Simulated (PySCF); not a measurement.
Deuteron quadrupole couplings in `[O-]c1occc1C1CC1`

C₇H₇O₂ (charge -1).
Atom-mapped SMILES: `[O-:1][c:2]1[o:3][cH:4][cH:5][c:6]1[CH:7]1[CH2:8][CH2:9]1` (hydrogens: H10 on C4; H11 on C5; H12 on C7; H13, H14 on C8; H15, H16 on C9)

Structure used (GFN2-xTB), in Å, numbered top down from 1:
```xyz
16
C7H7O2 angstrom
O      1.494    0.749    2.639
C      1.514    0.593    1.406
O      2.687    0.835    0.686
C      2.415    0.583   -0.634
C      1.126    0.192   -0.790
C      0.528    0.190    0.493
C     -0.848   -0.156    0.866
C     -2.023    0.179   -0.017
C     -1.612   -1.253    0.171
H      3.223    0.720   -1.330
H      0.656   -0.065   -1.725
H     -1.007   -0.061    1.935
H     -1.820    0.640   -0.973
H     -2.949    0.511    0.435
H     -2.258   -1.899    0.752
H     -1.134   -1.752   -0.660
```

Level: PBE0/pcSseg-1 (PySCF, non-relativistic); Q(2H) = 0.00286 b; rigid geometry, the same for H and D, with no vibrational averaging.

Problem. Rank these positions by the coupling χzz of a deuteron there, largest first.
A. H14 (methylene hydrogen)
B. H12 (methine hydrogen)
C. H10 (aromatic hydrogen)

Solution. C (236 kHz), A (224 kHz), B (214 kHz).

Problem. Give the electric field gradient Vzz (the principal value of largest size), its asymmetry and the 2H coupling at each hydrogen.

Solution. 
```tsv
atom	bonded to	bond length (Å)	Vzz (au)	η	χzz (kHz)
H10	C4	1.075	0.3515	0.14	236
H11	C5	1.078	0.3472	0.06	233
H12	C7	1.085	0.3189	0.05	214
H13	C8	1.081	0.3342	0.09	225
H14	C8	1.083	0.3335	0.08	224
H15	C9	1.083	0.3338	0.08	224
H16	C9	1.081	0.3343	0.09	225
```

Problem. How does χzz go with the bond length over the 7 C–H bonds?

Solution. A straight-line fit has a slope of -20.1 kHz for each 0.01 Å, with a correlation coefficient of -0.95, over lengths from 1.075 to 1.085 Å. The longer bonds have the smaller couplings here.

Problem. A static deuteron (I = 1) shows a doublet split by (3/2)χ, (3/4)χ(1 + η) and (3/4)χ(1 − η) with the field along z, y and x of the gradient. What are these for H11?

Solution. With |χ| = 233.3 kHz and η = 0.064: 350, 186 and 164 kHz, to first order and without motion.

The structure is a single GFN2-xTB conformer in the gas phase; no vibrational or solvent corrections. The pcSseg-1 basis has no diffuse functions, a weakness for an anion. The HOMO energy is positive at this level (+0.42 eV), so the outermost electrons may be held by the finite basis alone. GFN2-xTB bond lengths can be off by several hundredths of an ångström, more for odd bonds, and the gradients follow them. With so small a basis the couplings can be 20 % off.

The PBE0/pcSseg-1 NMR shielding run behind this (16 atoms in its input) took 32 s (wall time) on one thread of Arm Neoverse V2, with a peak memory of 0.83 GiB. The host was shared with other jobs, which can slow a run.
